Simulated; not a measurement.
Harmonic frequencies (cm⁻¹) at PBE0-D4/def2-TZVP from the program: 76, 256, 270, 400, 504, 625, 673, 1974, 1989.

**Question.** Which molecule is it?
A. `[SiH3][Sn]([Cl])([Cl])[Cl]`
B. `[SH][Sn]([SH])([Cl])[Cl]`
C. `[CH3][Sn]([F])([F])[Br]`
D. `[Br][SnH2][Br]`

**Answer.** D.

Wall times of runs on species here: PBE0-D4/def2-TZVP vibrational analysis (4 runs), 29 s to 2.6 min each. They ran on 4 threads of various Arm Neoverse and Intel Xeon processors. Shared hosts; development build.
